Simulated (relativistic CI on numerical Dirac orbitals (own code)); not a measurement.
Energy levels of Ac³⁵⁺

These numbers are calculated, not measured: Dirac-Coulomb-Breit CI, KLI orbitals optimised for each configuration, model QED, unscaled Slater integrals (own radial code, finite nucleus).

Configurations in the expansion (outside the closed core [Ar] 3d10 4p6): 4s²4d¹⁰4f⁸, 4s²4d⁹4f⁹, 4s²4d¹⁰4f⁷5s, 4s²4d⁸4f¹⁰, 4s²4d¹⁰4f⁶5s², 4s4d¹⁰4f⁹, 4s²4d¹⁰4f⁷6s, 4d¹⁰4f¹⁰, 4s²4d¹⁰4f⁷7s, 4s4d¹⁰4f⁷5s². Levels of other configurations are missing.

The lowest level is 4s²4d¹⁰4f⁸ ⁷F6, with 42 % of that term; Hund's rules for 4s²4d¹⁰4f⁸ give ⁷F with J = 6, in agreement.

```
No.  Configuration  Term   J  E (cm⁻¹)   %  Lifetime (s)
  1     4s²4d¹⁰4f⁸    ⁷F   6       0.0  42              
  2     4s²4d¹⁰4f⁸    ⁵D   4   14787.5  32      1.46e+04
  3     4s²4d¹⁰4f⁸    ⁵D   2   43640.7  25      1.91e+02
  4     4s²4d¹⁰4f⁸    ⁷F   5   49360.3  61      2.03e-04
  5     4s²4d¹⁰4f⁸    ⁷F   3   61723.4  45      1.86e-04
  6     4s²4d¹⁰4f⁸    ⁷F   0   68511.7  33      2.07e+02
  7     4s²4d¹⁰4f⁸    ⁷F   6   71323.0  28      9.76e-05
  8     4s²4d¹⁰4f⁸    ⁷F   1   77007.9  48      3.29e-04
  9     4s²4d¹⁰4f⁸    ⁷F   4   93124.2  20      1.02e-04
 10     4s²4d¹⁰4f⁸    ⁵L  10  101531.5  46              
 11     4s²4d¹⁰4f⁸    ³I   7  104266.5  24      2.78e-04
 12     4s²4d¹⁰4f⁸    ⁵H   5  114323.5  22      1.09e-04
 13     4s²4d¹⁰4f⁸    ³K   8  116686.6  30      3.31e-02
 14     4s²4d¹⁰4f⁸    ⁷F   4  119288.8  45      5.05e-05
 15     4s²4d¹⁰4f⁸    ⁵G   3  121268.0  25      1.47e-04
 16     4s²4d¹⁰4f⁸    ⁵L   9  122766.2  34      6.39e-03
 17     4s²4d¹⁰4f⁸    ⁷F   2  127557.2  42      6.92e-05
 18     4s²4d¹⁰4f⁸    ³H   6  128113.7  21      4.61e-04
 19     4s²4d¹⁰4f⁸    ⁵G   5  129798.1  22      8.78e-05
 20     4s²4d¹⁰4f⁸    ⁵G   2  133224.7  37      9.47e-05
 21     4s²4d¹⁰4f⁸    ³I   7  140869.6  26      1.40e-03
 22     4s²4d¹⁰4f⁸    ³H   6  146474.7  21      5.40e-05
 23     4s²4d¹⁰4f⁸    ⁵F   4  149270.2  29      5.60e-04
 24     4s²4d¹⁰4f⁸    ⁷F   0  149902.9  41      4.07e-05
 25     4s²4d¹⁰4f⁸    ⁵D   3  151320.7  32      2.28e-04
 26     4s²4d¹⁰4f⁸    ³H   5  153305.8  23      6.36e-05
 27     4s²4d¹⁰4f⁸    ⁵P   2  155269.2  27      3.18e-04
 28     4s²4d¹⁰4f⁸    ³H   4  160123.1  34      6.01e-04
 29     4s²4d¹⁰4f⁸    ⁵G   6  163284.2  30      3.65e-04
 30     4s²4d¹⁰4f⁸    ³K   8  165009.6  32      1.79e-03
 31     4s²4d¹⁰4f⁸    ⁵H   7  165870.0  41      1.15e-04
 32     4s²4d¹⁰4f⁸    ³P   2  166003.6  31      1.09e-04
 33     4s²4d¹⁰4f⁸    ⁵F   1  170625.5  41      6.95e-05
 34     4s²4d¹⁰4f⁸    ³G   5  174671.7  20      2.21e-04
 35     4s²4d¹⁰4f⁸    ⁵L   8  175655.3  43      1.62e-04
 36     4s²4d¹⁰4f⁸    ⁵L  10  177927.0  35      1.11e-04
 37     4s²4d¹⁰4f⁸    ⁵L   9  178240.6  44      1.31e-04
 38     4s²4d¹⁰4f⁸    ⁵G   4  180730.1  27      5.59e-05
 39     4s²4d¹⁰4f⁸    ⁵H   6  182182.9  45      9.08e-05
 40     4s²4d¹⁰4f⁸    ³D   3  182367.1  25      4.98e-05
 41     4s²4d¹⁰4f⁸    ⁵I   5  188916.8  24      5.72e-05
 42     4s²4d¹⁰4f⁸    ⁵I   7  192383.3  30      5.91e-04
 43     4s²4d¹⁰4f⁸    ⁵G   4  192492.7  21      5.79e-05
 44     4s²4d¹⁰4f⁸    ³P   0  193452.0  45      1.76e-03
 45     4s²4d¹⁰4f⁸    ⁵H   3  194223.3  38      1.04e-04
 46     4s²4d¹⁰4f⁸    ³I   6  197756.0  20      1.72e-04
 47     4s²4d¹⁰4f⁸    ³N  11  199624.9  50      4.65e-04
 48     4s²4d¹⁰4f⁸    ³O  12  199694.4  71      6.79e+01
 49     4s²4d¹⁰4f⁸    ³F   3  199974.2  33      8.24e-05
 50     4s²4d¹⁰4f⁸    ³M   8  201677.1  29      9.33e-05
 51     4s²4d¹⁰4f⁸    ⁵D   3  202596.5  27      3.63e-05
 52     4s²4d¹⁰4f⁸    ⁵I   6  202885.7  26      8.30e-05
 53     4s²4d¹⁰4f⁸    ⁵D   1  203545.4  34      6.21e-05
 54     4s²4d¹⁰4f⁸    ⁵K   9  203954.8  34      9.10e-05
 55     4s²4d¹⁰4f⁸    ⁵G   2  206723.0  24      5.44e-05
 56     4s²4d¹⁰4f⁸    ⁵I   7  208494.5  27      1.31e-04
 57     4s²4d¹⁰4f⁸    ⁵I   5  208753.0  31      9.18e-05
 58     4s²4d¹⁰4f⁸    ⁵D   3  212294.9  28      6.21e-05
 59     4s²4d¹⁰4f⁸    ³G   4  212832.2  30      8.93e-05
 60     4s²4d¹⁰4f⁸    ³D   1  213262.2  45      1.15e-04
 61     4s²4d¹⁰4f⁸    ³M  10  217396.5  68      6.16e-04
 62     4s²4d¹⁰4f⁸    ⁵F   2  218800.7  24      8.45e-05
 63     4s²4d¹⁰4f⁸    ⁵H   4  219421.5  26      5.79e-05
 64     4s²4d¹⁰4f⁸    ⁵K   7  221187.1  33      1.12e-04
 65     4s²4d¹⁰4f⁸    ³P   1  221498.8  39      3.54e-05
 66     4s²4d¹⁰4f⁸    ³F   2  223492.6  36      4.11e-04
 67     4s²4d¹⁰4f⁸    ⁵K   6  223494.0  16      6.90e-05
 68     4s²4d¹⁰4f⁸    ³H   4  224029.0  29      1.77e-04
 69     4s²4d¹⁰4f⁸    ³H   5  224585.6  31      1.49e-04
 70     4s²4d¹⁰4f⁸    ³K   8  226936.3  48      2.44e-04
```

Energies count from the lowest computed level; lifetimes are radiative, by E1, M1, E2, M2 decay to levels of this space only; some are left blank where a channel outside the calculation adds to the decay or the decay crosses a small, uncertain gap.

The mean weight of the leading LS term, summed over parents, in these 70 levels is 33 %, and that of the leading jj configuration (from the same eigenvectors) 70 %, so jj coupling describes them better and the LS labels are nominal.

At this charge energies of transitions that change n are usually good to better than 1 %, and those within a shell (Δn = 0) to a few per cent. Terms inside the open d or f shell come out 10 to 20 % too wide with unscaled integrals.

LS names give the leading component of a level, which can be under half, so a name can repeat, a term be missing and a line seem to break the LS rules.

The calculation behind this took 26 s (wall time) on one thread (processor not recorded).
